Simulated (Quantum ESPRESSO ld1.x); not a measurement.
The mendelevium ion Md8+, configuration [Rn] 5f7. Method: Dirac Kohn-Sham, relativistic LDA (MacDonald-Vosko exchange, VWN5 correlation), spin-unpolarised, spherical densities, point nucleus; open shells fill j = l - 1/2 first; computed with ld1.x of Quantum ESPRESSO 7.5.

Normalised radial functions P(r) = r R(r) (large component), r in bohr:

```
   r/bohr * 5f7/2, o 6p3/2 (the largest magnitude, 1.16, reaches the edge; | marks zero, & curves that meet)
 0.001179                             &
 0.001816                             &
 0.002797                             &
 0.004309                             *o
 0.006637                             *o
  0.01022                             * o
  0.01575                             *   o
  0.02426                             *    o
  0.03736                             |*  o
  0.05755                            o| *
  0.08864                       o     |    *
   0.1365                          o  |          *
   0.2103                             |       o      *
    0.324                             |  o *
    0.499             *  o            |
   0.7686  *                          |o
    1.184          *                  |                      o
    1.824                       *     |               o
    2.809                            *|  o
    4.327                             &
```

5f7/2: eigenvalue -130.29 eV, 1 radial node at r = 0.364 bohr, <r> = 0.911 bohr, 90 % of the charge inside 1.38 bohr. 6p3/2: eigenvalue -129.76 eV, 4 radial nodes at r = 0.0556, 0.155, 0.349, 0.761 bohr, <r> = 1.39 bohr, 90 % of the charge inside 1.95 bohr.

The calculation behind this took 0.95 s (wall time) on one thread of Intel Xeon at 2.6 GHz. The host was shared, so the time is rough.
